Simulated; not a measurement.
Harmonic frequencies (cm⁻¹) at PBE0-D4/def2-TZVP from the program: 135, 175, 185, 226, 275, 305, 582, 586, 675, 755, 828, 1153, 1180, 1403, 1410, 3044, 3157, 3163.

Q: Which molecule is it?
A. `[NH2][V](=[O])([OH])[Cl]`
B. `[NH2][V](=[O])([OH])[OH]`
C. `[NH]=[V]([NH2])([F])[F]`
D. `[CH3][V](=[O])([F])[F]`

A: D.

Wall-clock times of runs on species here: PBE0-D4/def2-TZVP vibrational analysis (4 runs), 37 s to 2.9 min each. They ran on 4 threads of various AMD EPYC, Arm Neoverse and Intel Xeon processors. Shared hosts; development build.
